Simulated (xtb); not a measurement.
xtb input:

```bash
xtb mol.xyz --gfn 1 --sp --chrg 0 --uhf 1
```
mol.xyz:
```
3

Se    -0.21568477     0.07062466     0.20484246
H     -1.33018741     0.14921132    -0.80206186
O      1.08293369    -0.31880620    -0.77032271
```

Question: Predict the final energy.

Answer: -8.48844 Eh (GFN1-xTB).
